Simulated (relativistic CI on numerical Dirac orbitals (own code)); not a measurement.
## What each ingredient does to the levels of Lr65+

Base calculation: Dirac-Coulomb-Breit CI, orbitals from a KLI potential per configuration, model QED, unscaled Slater integrals.

Configurations in the expansion (outside the closed core [Ar] 3d10): 4s2 4p6 4d2, 4s2 4p6 4d 4f, 4s2 4p5 4d3, 4s2 4p5 4d2 4f, 4s 4p6 4d3, 4s 4p6 4d2 4f, 4s2 4p6 4f 5s, 4s2 4p6 4d 5s, 4s2 4p6 4d 5p, 4s2 4p6 4d 5d, 4s2 4p5 4d2 5s, 4s2 4p6 4d 5f, 4s2 4p6 4d 5g, 4s2 4p6 5s 5p, 4s 4p6 4d2 5s, 4s2 4p6 4d 6s, 4s2 4p6 4d 6d, 4s2 4p6 4d 6g, 4s2 4p6 4f2, 4s2 4p5 4f3, 4s 4p6 4f3, 4p6 4d4, 4p5 4d5, 4p5 4d4 4f, 4s2 4p6 4f 5p, 4s2 4p5 4f2 5p, 4s 4p6 4f2 5p, 4s2 4p6 5s2, 4s2 4p5 4f 5s2, 4s 4p6 4f 5s2, 4s2 4p6 5p2, 4s2 4p5 4f 5p2, 4s 4p6 4f 5p2, 4p6 4d3 5s, 4p5 4d4 5s, 4p5 4d3 4f 5s, 4s 4p6 4d 5s2, 4s 4p5 4d 4f 5s2, 4p6 4d 4f 5s2. Double excitations out of closed p, d and f shells are left out; levels of such configurations are missing from the list, as are those of other unlisted configurations, and high levels can miss mixing partners. These lack a partner that the ground configuration has and come out too high: 4s2 4p5 4d2 5s, 4s 4p6 4d2 5s.

Variants: (1) P86 correlation estimate; (2) configuration mixing switched off; (3) only the first 3 configurations. Shifts of the energy above 4s2 4p6 4d2 3F_2, in eV, for the lowest level and the first level of each name with at least 55 % of one term (blank where a level changes its place among those of its configuration and J or its character, or is not in the variant):

```
              Level     Base    Δ(1)    Δ(2)    Δ(3)
   4s2 4p6 4d2 3F_2    0.000   0.000   0.000   0.000
   4s2 4p6 4d2 3P_0   15.006   0.000  +0.281  +0.281
   4s2 4p6 4d2 3F_3  104.133  +0.001  -0.024  -0.024
   4s2 4p6 4d2 3P_1  113.146   0.000  +0.347  +0.347
   4s2 4p6 4d2 1G_4  113.185  +0.001  +0.281  +0.281
   4s2 4p6 4d2 3F_4  213.369  +0.001  +0.108  +0.108
   4s2 4p6 4d2 1S_0  234.127  -0.003  -0.129  -0.129
4s2 4p6 4d 4f 3H°_4  422.483  +2.117  -3.024  -3.669
  4s2 4p5 4d3 3I°_7  487.438  +0.237  -3.286  -3.286
```

At this charge energies of transitions that change n are usually good to better than 1 %, and those within a shell (Δn = 0) to a few per cent.

Ionisation energy from the two ground configurations alone: base 4542.21 eV; P86 correlation estimate 4544.3 eV. The NIST ASD value (theoretical) is 4540 eV.

LS names give the leading component of a level, which can be under half, so a name can repeat, a term be missing and a line seem to break the LS rules.

Cost: 4 timed runs behind this took 0.28 to 17 s of wall time each, on one thread of Intel Xeon Platinum 8488C (Sapphire Rapids). The hosts were shared with other jobs, which can slow a run.
